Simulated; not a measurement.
Reactions of C$_{2}$H$_{7}$InOS (`C[CH2][In]([OH])[SH]`).

Calculated with an electronic-structure code (gas phase, PBE0-D4/def2-TZVP geometries, no zero-point term in ΔE). CBS: MP2 limit from def2 TZ/QZ plus the TZ coupled-cluster correction, frozen cores. This one scheme is used for every species, atoms too. DFT in def2-TZVPP. No spin–orbit coupling; open shells (•) take unrestricted orbitals. Spin–orbit coupling would lower the free atoms: a little for C, O, S; strongly for In. Elements past krypton have def2 core potentials. For Br, In, Sn outer-core shells are correlated without core-valence functions, so the limit isn't a true one: a few kJ/mol of doubt a bond, and 10 to 20 or more in all where bonds break to atoms. Scalar relativity is left out up to krypton. One conformer a species, not always the lowest. Close contacts that the SMILES don't draw, and that count in the energies: In···S 2.82 Å in `CS[CH](O)[InH2]`.

```csv
reaction,CCSD(T)/CBS(def2) (eV)
`C[CH2][In]([OH])[SH]` + `O[SiH3]` → `[OH][In]([SH])[O][SiH3]` + `CC`,-0.69
`C[CH2][In]([OH])[SH]` + `C[O][Sn][Br]` → `C[O][In]([OH])[SH]` + `C[CH2][Sn][Br]`,0.76
`C[CH2][In]([OH])[SH]` → `C[O][In]([CH3])[SH]`,?
`C[CH2][In]([OH])[SH]` + NH₃ → `CCN` + `[OH][InH][SH]`,?
`C[CH2][In]([OH])[SH]` → 2 C• + 7 H• + In• + O• + S•,43.04
`C[CH2][In]([OH])[SH]` + H₂S → `[OH][In]([SH])[SH]` + `CC`,-1.11
`C[CH2][In]([OH])[SH]` + HBr → `[OH][In]([SH])[Br]` + `CC`,-1.59
`C[CH2][In]([OH])[SH]` + HCl → `C[CH2][In]([OH])[Cl]` + H₂S,?
`C[CH2][In]([OH])[SH]` + `NB(S)Cl` → `[OH][In]([SH])[Cl]` + `CCB(N)S`,-0.57
`C[CH2][In]([OH])[SH]` → `CS[CH](O)[InH2]`,2.89
```

Fill in the missing values. (An estimate is asked.)

Computed: `C[CH2][In]([OH])[SH]` → `C[O][In]([CH3])[SH]`: +0.52 eV; `C[CH2][In]([OH])[SH]` + NH₃ → `CCN` + `[OH][InH][SH]`: +0.59 eV; `C[CH2][In]([OH])[SH]` + HCl → `C[CH2][In]([OH])[Cl]` + H₂S: -0.30 eV.

Largest T1 diagnostic: 0.016, for `C[O][In]([OH])[SH]`.

Wall times of runs on species here (2 to 13 atoms): PBE0-D4/def2-TZVPP single point (21 runs), 0.2 to 4.9 s each on 2 to 4 threads, plus one NVIDIA H100 GPU for 3 of the runs; PBE0-D4/def2-TZVP vibrational analysis (15 runs), 1.5 s to 3.4 min each on 2 to 4 threads, plus one NVIDIA H100 GPU for one of the runs. They ran on various AMD EPYC, Arm Neoverse and Intel Xeon processors (where recorded). Some hosts and some GPUs were shared, so the times are rough. The program was a development build.
